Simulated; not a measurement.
## Worked example: C2HBrF2 + CF3 → C2HF2 + CBrF3

Species: C2HBrF2 `F/C=C(\F)Br`, singlet; CF3 (trifluoromethyl radical) `F[C](F)F`, doublet; C2HF2 `F/[C]=C\F`, doublet; CBrF3 (bromofluoroform) `FC(F)(F)Br`, singlet. A radical takes Br: the energy is the difference in strength between two C–Br bonds in different surroundings.

Shapes, held fixed at every level: PBE0-D4/def2-TZVP. Programs: an electronic-structure code. Electronic energies: no zero-point or thermal term.

At B2PLYP/def2-TZVPP; 1 Eh = 2625.50 kJ/mol:

```
species   energy (Eh)
C2HBrF2  -2850.168885
    CF3   -337.529101
  C2HF2   -276.308404
  CBrF3  -2911.369270
```

Problem. Work out ΔE of the reaction at this level.

Solution. 
1. Products less reactants: (-276.308404) + (-2911.369270) − [(-2850.168885) + (-337.529101)] = 0.020312 Eh = +53.3 kJ/mol.

Other levels give +38.8 (HF/def2-TZVPP) to +50.8 kJ/mol (B3LYP-D4/def2-TZVPP). No measured value is set beside it here. Spin contamination: C2HF2 (⟨S²⟩ up to 0.94). Open shells run unrestricted unless RO is named. Relativity is left out for Br unless named. Correlated rows may include outer-core shells of Br, which these sets cover unevenly.

Run times: 31 timed runs behind this (inputs of 4 to 6 atoms) needed 1.1 s to 4.1 min of wall time each (median 5.5 s), on 2 to 4 threads of Arm Neoverse V2 (where recorded). Some hosts were shared, so the times are rough. The program was a development build.
